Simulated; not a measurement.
Cl (SMILES [Cl]), doublet.

Here is a job for the program.
Input:
```yaml
crystal:
  periodic: [false, false, false]
  atoms:
    - {symbol: Cl, position_ang: [0.00000000, 0.00000000, 0.00000000]}
basis:
  gaussian:
    orbitals: pcseg-1.json
magnetization: {spin_polarized: true, initial_magnetization: 1}
correlation: {method: ccsd_t, electrons: outside_noble_gas}
```
The basis file holds pcseg-1 in the JSON format of the Basis Set Exchange.

Q: Give the SCF-reference <S^2> at the level CCSD(T)/pcseg-1.

A: 0.756

Q: Predict the coupled-cluster correlation energy (without the perturbative part) from CCSD(T)/pcseg-1.

A: -0.1232 Eh

Q: Give the T1 diagnostic at the level CCSD(T)/pcseg-1.

A: 0.005

Q: Predict the number of basis functions from CCSD(T)/pcseg-1.

A: 18
